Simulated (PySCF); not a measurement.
PySCF input for Cl2GeH4Si, SMILES Cl[SiH](Cl)[GeH3], PBE/def2-TZVP. Geometry: ωB97X-D3(BJ)/def2-SVP. The structure was generated by enumeration, and PubChem lists no compound with its InChIKey, so it may never have been made.

```python
import numpy as np
from pyscf import gto, scf, dft, lo
from pyscf.data import radii
from pyscf.prop.polarizability import rks as pol

mol = gto.M(
    atom='''
    Si    0.59486899    0.58164291   -0.00000000
    Cl    1.48964826   -0.21406979    1.68018245
    Cl    1.48964826   -0.21406979   -1.68018244
    Ge   -1.66761879   -0.07008373   -0.00000000
    H     0.84630561    2.04266025   -0.00000001
    H    -2.37043398    0.46901143   -1.25384352
    H    -2.37043398    0.46901143    1.25384352
    H    -1.71784286   -1.60263165    0.00000000
    ''',
    basis='def2-TZVP',
    charge=0,
    spin=0,
    symmetry=True,
    max_memory=1600,
    verbose=4,
)
mf = dft.RKS(mol, xc='pbe').density_fit(auxbasis='def2-universal-jkfit')
mf.grids.level = 3
mf.conv_tol = 1e-10
mf.max_cycle = 100
mf.kernel()
mf.analyze()

# [left out here: the lines that compute and print the populations, bond orders and multipoles]
```

It prints:

```
PySCF version 2.14.0

[INPUT] verbose = 4
[INPUT] num. atoms = 8
[INPUT] num. electrons = 84
[INPUT] charge = 0
[INPUT] spin (= nelec alpha-beta = 2S) = 0
[INPUT] symmetry True subgroup None
[INPUT] Mole.unit = angstrom
[INPUT] Symbol           X                Y                Z      unit          X                Y                Z       unit  Magmom
[INPUT]  1 Si     0.594868990000   0.581642910000   0.000000000000 AA    1.124139471097   1.099145802195   0.000000000000 Bohr   0.0
[INPUT]  2 Cl     1.489648260000  -0.214069790000   1.680182450000 AA    2.815027233335  -0.404533274643   3.175084669801 Bohr   0.0
[INPUT]  3 Cl     1.489648260000  -0.214069790000  -1.680182440000 AA    2.815027233335  -0.404533274643  -3.175084650903 Bohr   0.0
[INPUT]  4 Ge    -1.667618790000  -0.070083730000   0.000000000000 AA   -3.151342793279  -0.132439055488   0.000000000000 Bohr   0.0
[INPUT]  5 H      0.846305610000   2.042660250000  -0.000000010000 AA    1.599285820583   3.860068438036  -0.000000018897 Bohr   0.0
[INPUT]  6 H     -2.370433980000   0.469011430000  -1.253843520000 AA   -4.479471018563   0.886303151991  -2.369420855861 Bohr   0.0
[INPUT]  7 H     -2.370433980000   0.469011430000   1.253843520000 AA   -4.479471018563   0.886303151991   2.369420855861 Bohr   0.0
[INPUT]  8 H     -1.717842860000  -1.602631650000   0.000000000000 AA   -3.246252530440  -3.028534897060   0.000000000000 Bohr   0.0

nuclear repulsion = 499.464133061981
point group symmetry = Cs
symmetry origin: [ 4.72431546e-09 -4.49934798e-10  3.59947830e-09]
symmetry axis x: [1.00000000e+00 1.78492660e-09 2.87395441e-09]
symmetry axis y: [ 1.78492660e-09 -1.00000000e+00 -6.64586808e-10]
symmetry axis z: [-2.87395440e-09 -6.64586831e-10  1.00000000e+00]
num. orbitals of irrep A' = 110
num. orbitals of irrep A" = 73
number of shells = 71
number of NR pGTOs = 321
number of NR cGTOs = 183
basis = def2-TZVP
ecp = {}


[settings echo left out]
init E= -3288.13496965409
[...]
MO #121 (A" #47), energy= 1.69894223825296 occ= 0
MO #122 (A" #48), energy= 1.7253452898465 occ= 0
MO #123 (A' #75), energy= 1.73514687316256 occ= 0
MO #124 (A' #76), energy= 1.76506959692706 occ= 0
MO #125 (A' #77), energy= 1.77788691664994 occ= 0
MO #126 (A" #49), energy= 1.77835569709689 occ= 0
MO #127 (A" #50), energy= 1.80566700345338 occ= 0
MO #128 (A' #78), energy= 1.80987013323665 occ= 0
MO #129 (A' #79), energy= 1.83372981041849 occ= 0
MO #130 (A' #80), energy= 1.84354356001329 occ= 0
MO #131 (A" #51), energy= 1.84646281109509 occ= 0
MO #132 (A" #52), energy= 1.87822660134609 occ= 0
MO #133 (A" #53), energy= 1.90538702299499 occ= 0
MO #134 (A' #81), energy= 1.93639739451438 occ= 0
MO #135 (A" #54), energy= 1.99013810600461 occ= 0
MO #136 (A" #55), energy= 1.99056113826334 occ= 0
MO #137 (A' #82), energy= 1.99252000604463 occ= 0
MO #138 (A' #83), energy= 2.00098454781101 occ= 0
MO #139 (A" #56), energy= 2.04338779258994 occ= 0
MO #140 (A' #84), energy= 2.04972658335414 occ= 0
MO #141 (A' #85), energy= 2.10345747293261 occ= 0
MO #142 (A" #57), energy= 2.12040150430882 occ= 0
MO #143 (A' #86), energy= 2.12990486943913 occ= 0
MO #144 (A" #58), energy= 2.15198232691557 occ= 0
MO #145 (A" #59), energy= 2.17030110182857 occ= 0
MO #146 (A' #87), energy= 2.17581020458023 occ= 0
MO #147 (A' #88), energy= 2.18999574156648 occ= 0
MO #148 (A' #89), energy= 2.2190750872229 occ= 0
MO #149 (A" #60), energy= 2.22935675373945 occ= 0
MO #150 (A' #90), energy= 2.25969706295921 occ= 0
MO #151 (A' #91), energy= 2.28266533925895 occ= 0
MO #152 (A" #61), energy= 2.28504876488356 occ= 0
MO #153 (A' #92), energy= 2.4099867537218 occ= 0
MO #154 (A" #62), energy= 2.42476663590172 occ= 0
MO #155 (A' #93), energy= 2.43643504981606 occ= 0
MO #156 (A" #63), energy= 2.4636760500795 occ= 0
MO #157 (A' #94), energy= 2.46593316001792 occ= 0
MO #158 (A' #95), energy= 2.53382193073904 occ= 0
MO #159 (A" #64), energy= 2.54273484784904 occ= 0
MO #160 (A' #96), energy= 2.56142681274546 occ= 0
MO #161 (A" #65), energy= 2.64041443352602 occ= 0
MO #162 (A' #97), energy= 2.66508245147304 occ= 0
MO #163 (A' #98), energy= 2.72223892865102 occ= 0
MO #164 (A' #99), energy= 2.78785203440052 occ= 0
MO #165 (A" #66), energy= 2.86029412374918 occ= 0
MO #166 (A" #67), energy= 2.90241810605572 occ= 0
MO #167 (A' #100), energy= 2.90453326508521 occ= 0
MO #168 (A' #101), energy= 4.21164316646215 occ= 0
MO #169 (A" #68), energy= 4.21455792076256 occ= 0
MO #170 (A' #102), energy= 4.2507406735917 occ= 0
MO #171 (A' #103), energy= 5.4167497844194 occ= 0
MO #172 (A' #104), energy= 6.02020538181178 occ= 0
MO #173 (A" #69), energy= 6.11331609460744 occ= 0
MO #174 (A' #105), energy= 6.15658999958241 occ= 0
MO #175 (A' #106), energy= 10.149191284582 occ= 0
MO #176 (A" #70), energy= 10.5409287262639 occ= 0
MO #177 (A" #71), energy= 10.5421390789409 occ= 0
MO #178 (A' #107), energy= 10.5470848467687 occ= 0
MO #179 (A' #108), energy= 10.577150084379 occ= 0
MO #180 (A" #72), energy= 10.8923097177614 occ= 0
MO #181 (A' #109), energy= 11.1460967751783 occ= 0
MO #182 (A" #73), energy= 24.5796975556521 occ= 0
MO #183 (A' #110), energy= 24.8113087189046 occ= 0
 ** Mulliken pop on meta-lowdin orthogonal AOs  **
 ** Mulliken pop  **
pop of  0 Si 1s           1.99998
pop of  0 Si 2s           1.99959
pop of  0 Si 3s           1.09661
pop of  0 Si 4s           0.00700
pop of  0 Si 5s           0.00026
pop of  0 Si 2px          1.99980
pop of  0 Si 2py          1.99980
pop of  0 Si 2pz          1.99978
pop of  0 Si 3px          0.79962
pop of  0 Si 3py          0.81946
pop of  0 Si 3pz          0.55959
pop of  0 Si 4px          0.01218
pop of  0 Si 4py          0.01112
pop of  0 Si 4pz          0.01417
pop of  0 Si 5px          0.00028
pop of  0 Si 5py          0.00058
pop of  0 Si 5pz          0.00066
pop of  0 Si 6px          0.00004
pop of  0 Si 6py          0.00008
pop of  0 Si 6pz          0.00005
pop of  0 Si 3dxy         0.00642
pop of  0 Si 3dyz         0.01210
pop of  0 Si 3dz^2        0.01487
pop of  0 Si 3dxz         0.00916
pop of  0 Si 3dx2-y2      0.01349
pop of  0 Si 4dxy         0.00101
pop of  0 Si 4dyz         0.00111
pop of  0 Si 4dz^2        0.00294
pop of  0 Si 4dxz         0.00286
pop of  0 Si 4dx2-y2      0.00247
pop of  0 Si 4f-3         0.00091
pop of  0 Si 4f-2         0.00016
pop of  0 Si 4f-1         0.00107
pop of  0 Si 4f+0         0.00100
pop of  0 Si 4f+1         0.00122
pop of  0 Si 4f+2         0.00061
pop of  0 Si 4f+3         0.00045
pop of  1 Cl 1s           1.99999
pop of  1 Cl 2s           1.99963
pop of  1 Cl 3s           1.86528
pop of  1 Cl 4s           0.00154
pop of  1 Cl 5s           0.00021
pop of  1 Cl 2px          1.99989
pop of  1 Cl 2py          1.99989
pop of  1 Cl 2pz          1.99988
pop of  1 Cl 3px          1.84892
pop of  1 Cl 3py          1.86535
pop of  1 Cl 3pz          1.65593
pop of  1 Cl 4px          0.00243
pop of  1 Cl 4py          0.00203
pop of  1 Cl 4pz          0.00198
pop of  1 Cl 5px          0.00022
pop of  1 Cl 5py          0.00021
pop of  1 Cl 5pz          0.00037
pop of  1 Cl 6px          0.00016
pop of  1 Cl 6py          0.00015
pop of  1 Cl 6pz          0.00010
pop of  1 Cl 3dxy         0.00190
pop of  1 Cl 3dyz         0.00495
pop of  1 Cl 3dz^2        0.00536
pop of  1 Cl 3dxz         0.00570
pop of  1 Cl 3dx2-y2      0.00159
pop of  1 Cl 4dxy         0.00018
pop of  1 Cl 4dyz         0.00039
pop of  1 Cl 4dz^2        0.00039
pop of  1 Cl 4dxz         0.00041
pop of  1 Cl 4dx2-y2      0.00017
pop of  1 Cl 4f-3         0.00005
pop of  1 Cl 4f-2         0.00035
pop of  1 Cl 4f-1         0.00038
pop of  1 Cl 4f+0         0.00027
pop of  1 Cl 4f+1         0.00043
pop of  1 Cl 4f+2         0.00020
pop of  1 Cl 4f+3         0.00005
pop of  2 Cl 1s           1.99999
pop of  2 Cl 2s           1.99963
pop of  2 Cl 3s           1.86528
pop of  2 Cl 4s           0.00154
pop of  2 Cl 5s           0.00021
pop of  2 Cl 2px          1.99989
pop of  2 Cl 2py          1.99989
pop of  2 Cl 2pz          1.99988
pop of  2 Cl 3px          1.84892
pop of  2 Cl 3py          1.86535
pop of  2 Cl 3pz          1.65593
pop of  2 Cl 4px          0.00243
pop of  2 Cl 4py          0.00203
pop of  2 Cl 4pz          0.00198
pop of  2 Cl 5px          0.00022
pop of  2 Cl 5py          0.00021
pop of  2 Cl 5pz          0.00037
pop of  2 Cl 6px          0.00016
pop of  2 Cl 6py          0.00015
pop of  2 Cl 6pz          0.00010
pop of  2 Cl 3dxy         0.00190
pop of  2 Cl 3dyz         0.00495
pop of  2 Cl 3dz^2        0.00536
pop of  2 Cl 3dxz         0.00570
pop of  2 Cl 3dx2-y2      0.00159
pop of  2 Cl 4dxy         0.00018
pop of  2 Cl 4dyz         0.00039
pop of  2 Cl 4dz^2        0.00039
pop of  2 Cl 4dxz         0.00041
pop of  2 Cl 4dx2-y2      0.00017
pop of  2 Cl 4f-3         0.00005
pop of  2 Cl 4f-2         0.00035
pop of  2 Cl 4f-1         0.00038
pop of  2 Cl 4f+0         0.00027
pop of  2 Cl 4f+1         0.00043
pop of  2 Cl 4f+2         0.00020
pop of  2 Cl 4f+3         0.00005
pop of  3 Ge 1s           1.99998
pop of  3 Ge 2s           1.99965
pop of  3 Ge 3s           1.99892
pop of  3 Ge 4s           1.20365
pop of  3 Ge 5s           0.00325
pop of  3 Ge 6s           0.00121
pop of  3 Ge 2px          1.99995
pop of  3 Ge 2py          1.99995
pop of  3 Ge 2pz          1.99995
pop of  3 Ge 3px          1.99980
pop of  3 Ge 3py          1.99982
pop of  3 Ge 3pz          1.99982
pop of  3 Ge 4px          0.89107
pop of  3 Ge 4py          0.90450
pop of  3 Ge 4pz          0.89715
pop of  3 Ge 5px          0.00762
pop of  3 Ge 5py          0.00761
pop of  3 Ge 5pz          0.00795
pop of  3 Ge 6px          0.00023
pop of  3 Ge 6py          0.00019
pop of  3 Ge 6pz          0.00017
pop of  3 Ge 3dxy         1.99886
pop of  3 Ge 3dyz         1.99884
pop of  3 Ge 3dz^2        1.99865
pop of  3 Ge 3dxz         1.99851
pop of  3 Ge 3dx2-y2      1.99851
pop of  3 Ge 4dxy         0.00146
pop of  3 Ge 4dyz         0.00197
pop of  3 Ge 4dz^2        0.00291
pop of  3 Ge 4dxz         0.00178
pop of  3 Ge 4dx2-y2      0.00271
pop of  3 Ge 5dxy         0.00129
pop of  3 Ge 5dyz         0.00091
pop of  3 Ge 5dz^2        0.00137
pop of  3 Ge 5dxz         0.00079
pop of  3 Ge 5dx2-y2      0.00127
pop of  3 Ge 6dxy         0.00066
pop of  3 Ge 6dyz         0.00021
pop of  3 Ge 6dz^2        0.00035
pop of  3 Ge 6dxz         0.00104
pop of  3 Ge 6dx2-y2      0.00058
pop of  3 Ge 4f-3         0.00093
pop of  3 Ge 4f-2         0.00003
pop of  3 Ge 4f-1         0.00051
pop of  3 Ge 4f+0         0.00008
pop of  3 Ge 4f+1         0.00111
pop of  3 Ge 4f+2         0.00020
pop of  3 Ge 4f+3         0.00031
pop of  4 H 1s            1.06136
pop of  4 H 2s            0.00476
pop of  4 H 3s            0.00115
pop of  4 H 2px           0.00034
pop of  4 H 2py           0.00370
pop of  4 H 2pz           0.00031
pop of  5 H 1s            1.01738
pop of  5 H 2s            0.00355
pop of  5 H 3s            0.00047
pop of  5 H 2px           0.00044
pop of  5 H 2py           0.00027
pop of  5 H 2pz           0.00131
pop of  6 H 1s            1.01738
pop of  6 H 2s            0.00355
pop of  6 H 3s            0.00047
pop of  6 H 2px           0.00044
pop of  6 H 2py           0.00027
pop of  6 H 2pz           0.00131
pop of  7 H 1s            1.01062
pop of  7 H 2s            0.00393
pop of  7 H 3s            0.00040
pop of  7 H 2px           0.00006
pop of  7 H 2py           0.00188
pop of  7 H 2pz           0.00004
 [note: PySCF takes these on meta-Lowdin orbitals]
 ** Mulliken atomic charges  **
charge of    0Si =      0.60750
charge of    1Cl =     -0.26691
charge of    2Cl =     -0.26691
charge of    3Ge =      0.06173
charge of    4H =     -0.07163
charge of    5H =     -0.02342
charge of    6H =     -0.02342
charge of    7H =     -0.01694
Dipole moment(X, Y, Z, Debye): -1.18641,  0.65089,  0.00000
Mulliken charges [ 0.3559 -0.1964 -0.1964 -0.0206 -0.0046  0.0187  0.0187  0.0246] spin [0. 0. 0. 0. 0. 0. 0. 0.]
lowdin charges [-0.5403  0.2418  0.2418  0.2117 -0.0313 -0.0425 -0.0425 -0.0386] spin [0. 0. 0. 0. 0. 0. 0. 0.]
meta_lowdin charges [ 0.6075 -0.2669 -0.2669  0.0617 -0.0716 -0.0234 -0.0234 -0.0169] spin [0. 0. 0. 0. 0. 0. 0. 0.]
IAO charges [ 0.6856 -0.2897 -0.2897  0.1381 -0.1017 -0.05   -0.05   -0.0425] spin [0. 0. 0. 0. 0. 0. 0. 0.]
bond order Si1-Cl2: Mayer 1.185, Wiberg (Lowdin) 1.863
bond order Si1-Cl3: Mayer 1.185, Wiberg (Lowdin) 1.863
bond order Si1-Ge4: Mayer 0.931, Wiberg (Lowdin) 1.186
bond order Si1-H5: Mayer 0.899, Wiberg (Lowdin) 0.927
bond order Ge4-H6: Mayer 0.923, Wiberg (Lowdin) 0.950
bond order Ge4-H7: Mayer 0.923, Wiberg (Lowdin) 0.950
bond order Ge4-H8: Mayer 0.927, Wiberg (Lowdin) 0.949
dipole / D [-1.1864  0.6509  0.    ] traceless quadrupole (Buckingham) / D A [[-0.7172  0.4167  0.    ]
 [ 0.4167  2.2229  0.    ]
 [ 0.      0.     -1.5057]]
ESP charges [ 0.0433 -0.0754 -0.0754  0.0932  0.0393 -0.0086 -0.0086 -0.0078]
Isotropic polarizability 83.9031643058
Polarizability anisotropy 21.0956173217
```

Self-consistency was reached.

Cost: about 80 core-seconds (a rough figure).
